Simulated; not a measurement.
U XXVII, 66 electrons, occupied as [Kr] 4d10 4f14 5s2 5p4 (the NIST ground configuration). Method: non-relativistic Kohn-Sham, PBE, spin-polarised, spherical densities, point nucleus; open shells are filled with parallel spins first (spin-orbit coupling, left out, can overturn this in heavy ions); relativity is left out, which matters for an element this heavy; computed with a radial shooting solver on a logarithmic mesh with Libxc functionals.

Normalised radial functions P(r) = r R(r), r in bohr:

r,5p down
0.000547,0.0007
0.0006267,0.0009
0.0007122,0.0011
0.000816,0.0014
0.0009274,0.0018
0.001063,0.0024
0.001208,0.0031
0.001384,0.0040
0.001585,0.0052
0.001802,0.0067
0.002064,0.0087
0.002346,0.0111
0.002688,0.0143
0.003055,0.0182
0.0035,0.0234
0.004009,0.0299
0.004557,0.0377
0.005221,0.0479
0.005934,0.0599
0.006798,0.0754
0.007726,0.0932
0.008852,0.1160
0.01014,0.1431
0.01153,0.1728
0.01321,0.2089
0.01501,0.2468
0.0172,0.2902
0.01954,0.3324
0.02239,0.3759
0.02565,0.4138
0.02916,0.4393
0.0334,0.4491
0.03796,0.4350
0.04349,0.3878
0.04943,0.3078
0.05664,0.1823
0.06489,0.0187
0.07375,-0.1592
0.08449,-0.3520
0.09603,-0.5088
0.11,-0.6123
0.125,-0.6174
0.1433,-0.5001
0.1641,-0.2546
0.1865,0.0649
0.2137,0.4339
0.2429,0.7272
0.2783,0.8885
0.3163,0.8353
0.3624,0.5423
0.4151,0.0530
0.4718,-0.4892
0.5406,-1.0174
0.6144,-1.3546
0.7039,-1.4700
0.8,-1.3516
0.9166,-1.0582
1.05,-0.7068
1.193,-0.4149
1.367,-0.1971
1.554,-0.0812
1.78,-0.0254
2.024,-0.0067
2.318,-0.0012

5p down: eigenvalue -755.08 eV, 3 radial nodes at r = 0.0658, 0.182, 0.421 bohr, <r> = 0.710 bohr, 90 % of the charge inside 0.992 bohr.

Timing: the calculation behind this needed 0.23 s of wall time on one thread (processor not recorded).
